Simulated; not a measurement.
Polarisability of the seaborgium ion Sg2+, [Rn] 5f14 6d3 7s1, at imaginary frequency. Method: scalar-relativistic Kohn-Sham, PBE, spin-polarised, spherical densities, finite nucleus; open shells are filled with parallel spins first (spin-orbit coupling, left out, can overturn this in heavy ions); Fermi nuclear charge, rms radius 5.97 fm (estimated from 0.836 A^(1/3) + 0.57 fm); computed with a radial shooting solver on a logarithmic mesh with Libxc functionals. Response by self-consistent Sternheimer equations with the Hartree and adiabatic LDA kernel, the relativistic mass of each level held fixed and spin-orbit coupling left out.

w (hartree),alpha1(iw) (bohr^3)
0.00266,21.38
0.0143,21.36
0.0360,21.21
0.0697,20.75
0.118,19.69
0.186,17.79
0.280,15.04
0.413,11.87
0.605,8.823
0.892,6.217
1.35,4.127
2.12,2.511
3.59,1.326
6.94,0.5379
17.5,0.1243

Static values: alpha1 = 21.38 bohr^3 (3.169 angstrom^3; uncoupled 35.01). C6 = 180.1, triple-dipole C9 = 2562 atomic units. One-pole (London) frequency 4 C6 / (3 alpha1^2) = 0.525 hartree, against 0.777 for minus the highest occupied eigenvalue.

The run behind this took 2.2 s on one thread (processor not recorded).
